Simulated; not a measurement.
Ce3+, configuration [Xe] 6p1 (not the ground configuration).

Calculated with a radial shooting solver on a logarithmic mesh with Libxc functionals: scalar-relativistic Kohn-Sham, PBE, spin-polarised, spherical densities, point nucleus; open shells are filled with parallel spins first (spin-orbit coupling, left out, can overturn this in heavy ions).

Energy parts (eV):
| part | energy |
|---|---|
| total | -241052.78 |
| kinetic | 255514.96 |
| electron-nucleus | -581982.69 |
| Hartree | 91073.66 |
| exchange-correlation | -5658.71 |

Orbitals (lengths in bohr, moments of r in powers of bohr; <r^-3> diverges for s and p1/2):
| orbital | occ. | eigenvalue (eV) | <r^-3> |
|---|---|---|---|
| 1s up | 1 | -40306.90 | - |
| 1s down | 1 | -40306.89 | - |
| 2s up | 1 | -6484.587 | - |
| 2s down | 1 | -6484.580 | - |
| 2p up | 3 | -5811.046 | 7971 |
| 2p down | 3 | -5811.034 | 7971 |
| 3s up | 1 | -1426.251 | - |
| 3s down | 1 | -1426.239 | - |
| 3p up | 3 | -1212.088 | 1595 |
| 3p down | 3 | -1212.075 | 1595 |
| 3d up | 5 | -907.9271 | 218.5 |
| 3d down | 5 | -907.9145 | 218.5 |
| 4s up | 1 | -317.5571 | - |
| 4s down | 1 | -317.5326 | - |
| 4p up | 3 | -247.3786 | 347.3 |
| 4p down | 3 | -247.3529 | 347.3 |
| 4d up | 5 | -146.2894 | 39.47 |
| 4d down | 5 | -146.2572 | 39.48 |
| 5s up | 1 | -71.1697 | - |
| 5s down | 1 | -71.0473 | - |
| 5p up | 3 | -52.4707 | 58.19 |
| 5p down | 3 | -52.3206 | 58.39 |
| 5d up | 0 | -28.3283 | 4.552 |
| 5d down | 0 | -28.0217 | 4.661 |
| 6s up | 0 | -23.8384 | - |
| 6s down | 0 | -23.0133 | - |
| 6p up | 1 | -19.0200 | 11.54 |

The highest occupied level is 6p up at -19.020 eV. The configuration is held as typed, so some empty levels lie below it. Summed over all electrons, <r^2> = 50.62 bohr^2, which gives a Langevin (diamagnetic) susceptibility term of -40.1 x 10^-6 cm^3/mol.

Timing: the run behind this needed 0.29 s of wall time on one thread (processor not recorded).
